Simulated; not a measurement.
Geometry (Å), basis def2-QZVPPD:
```xyz
2

K      0.00000     0.00000    -1.27569
Cl     0.00000     0.00000     1.42577
```

Output of a run of the program:

```
WARN dft: RAYON_NUM_THREADS=1 ignored (pool sized by the plan → 1); use --threads N
Functional definition: HF
integrals: 0.07 GiB planned
288 factors; integrals over basis functions are off by at most 1.5e0 eV
382 factors; integrals over basis functions are off by at most 7.5e-1 eV
mean field: 0.30 GiB planned
mean field evaluation 1: about -28806.4848 eV, gradient 6.7e0 eV
mean field evaluation 2: about -28806.8036 eV, gradient 2.5e0 eV
mean field evaluation 4: about -28806.8727 eV, gradient 3.0e-1 eV
mean field evaluation 8: about -28806.8708 eV, gradient 8.0e-1 eV
mean field evaluation 16: about -28806.7487 eV, gradient 8.9e-1 eV
mean field evaluation 32: about -28806.8698 eV, gradient 6.4e-2 eV
mean field -28806.87480294 eV, -1058.6331230069 hartree, gradient 2.5e-6 eV, S^2 2.010606; 12 other end points of the search recorded, 0 dependent functions left out
14 core orbitals not correlated, not the lowest: weight in the atoms' cores, before any rotation towards them, 0.934 or more for the frozen orbitals, at most 0.060 for the correlated occupied ones
reference -28806.87480294 eV, -1058.6331230069 hartree; 5, 3 occupied and 130, 132 virtual orbitals, 382 factors
second order -4.85288158 eV of doubles, -0.00000000 eV of singles
Total energy: -28811.72768452 eV, -1058.8114631156 hartree
```

**Question.** Write an input that produces this run.

**Answer.** S² near 2 and the 5 and 3 occupied orbitals mark the triplet, an excited state of KCl, whose ground state is a closed-shell singlet. Several inputs could match; the one computed here: 
```yaml
crystal:
  periodic: [false, false, false]
  atoms:
    - {symbol: K, position_ang: [-0.00000000, -0.00000000, -1.27568738]}
    - {symbol: Cl, position_ang: [0.00000000, 0.00000000, 1.42576825]}
basis:
  gaussian:
    orbitals: def2-QZVPPD.json
    fitting: {mean_field: def2-universal-jkfit, correlation: def2-QZVPPD-RIFIT.json}
magnetization: {spin_polarized: true, initial_magnetization: 2}
correlation: {method: mp2, electrons: outside_noble_gas}
``` A basis named .json is the Basis Set Exchange file of that set.

Keys are those of the program.
